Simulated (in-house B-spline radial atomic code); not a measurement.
Inner levels of roentgenium as electrons are removed. A shift is the extra binding of the orbital against the neutral atom ([Rn] 5f14 6d10 7s1). The density at the nucleus is averaged over the nuclear charge. Computed with a radial B-spline atomic code at the basis-set limit: Dirac-Hartree-Fock, jj configuration that fills j = l - 1/2 first, finite nuclei.

For ions that NIST doesn't list, the configuration is carried over from the isoelectronic series.

A number in brackets counts the electrons of a j subshell.

```csv
ion,configuration,shift of 5p1/2 (eV),shift of 5d5/2 (eV),shift of 4d5/2 (eV),radius of 5p1/2 (bohr),radius of 5d5/2 (bohr),radius of 4d5/2 (bohr),Σ<r²> (bohr²),change of density at nucleus (bohr⁻³)
Rg12+,[Rn] 5f5/2(6) 5f7/2(7),201.21,197.61,203.44,0.47278,0.61131,0.27369,26.422,2433.6
Rg13+,[Rn] 5f5/2(6) 5f7/2(6),232.41,225.76,235.59,0.47211,0.60829,0.2736,25.295,3609.7
Rg14+,[Rn] 5f5/2(6) 5f7/2(5),264.39,254.54,268.67,0.47139,0.60522,0.2735,24.232,4837.1
Rg15+,[Rn] 5f5/2(6) 5f7/2(4),297.11,283.94,302.64,0.47061,0.60211,0.27339,23.227,6114.7
Rg16+,[Rn] 5f5/2(6) 5f7/2(3),330.55,313.93,337.49,0.46979,0.59898,0.27328,22.272,7442.2
Rg17+,[Rn] 5f5/2(6) 5f7/2(2),364.69,344.49,373.18,0.46893,0.59583,0.27315,21.365,8819.4
Rg18+,[Rn] 5f5/2(6) 5f7/2(1),?,?,?,?,?,?,?,?
Rg19+,[Rn] 5f5/2(6),434.99,407.29,447.07,0.46707,0.58948,0.27286,19.674,11721.7
Rg20+,[Rn] 5f5/2(5),?,?,?,?,?,?,?,?
Rg21+,[Rn] 5f5/2(4),?,?,?,?,?,?,?,?
Rg22+,[Xe] 4f14 5d10 5f5/2(6) 5f7/2(2) 6s2 6p1/2(1),498.83,475.58,512.31,0.46827,0.58897,0.27288,15.066,10867.3
Rg23+,[Xe] 4f14 5d10 5f5/2(6) 5f7/2(2) 6s2,528.29,504.87,543.75,0.46804,0.58725,0.2728,14.098,8658.7
Rg24+,[Xe] 4f14 5d10 5f5/2(6) 5f7/2(1) 6s2,565.94,538.55,583.63,0.46701,0.58398,0.27263,13.463,10097.5
```

Task: Fill in the row of Rg18+.

Result: shift of 5p1/2 (eV): 399.51; shift of 5d5/2 (eV): 375.62; shift of 4d5/2 (eV): 409.72; radius of 5p1/2 (bohr): 0.46802; radius of 5d5/2 (bohr): 0.59266; radius of 4d5/2 (bohr): 0.27301; Σ<r²> (bohr²): 20.5; change of density at nucleus (bohr⁻³): 10245.9.

Task: Fill in the row of Rg20+.

Result: shift of 5p1/2 (eV): 470.41; shift of 5d5/2 (eV): 441.35; shift of 4d5/2 (eV): 485.86; radius of 5p1/2 (bohr): 0.46586; radius of 5d5/2 (bohr): 0.58618; radius of 4d5/2 (bohr): 0.27271; Σ<r²> (bohr²): 18.894; change of density at nucleus (bohr⁻³): 13311.1.

Task: Fill in the row of Rg21+.

Result: shift of 5p1/2 (eV): 506.42; shift of 5d5/2 (eV): 475.96; shift of 4d5/2 (eV): 525.44; radius of 5p1/2 (bohr): 0.46462; radius of 5d5/2 (bohr): 0.58287; radius of 4d5/2 (bohr): 0.27256; Σ<r²> (bohr²): 18.148; change of density at nucleus (bohr⁻³): 14950.3.

Cost: 14 timed runs behind this needed 0.96 to 2.2 s of wall time each (median 1.5 s), on one thread (processor not recorded).
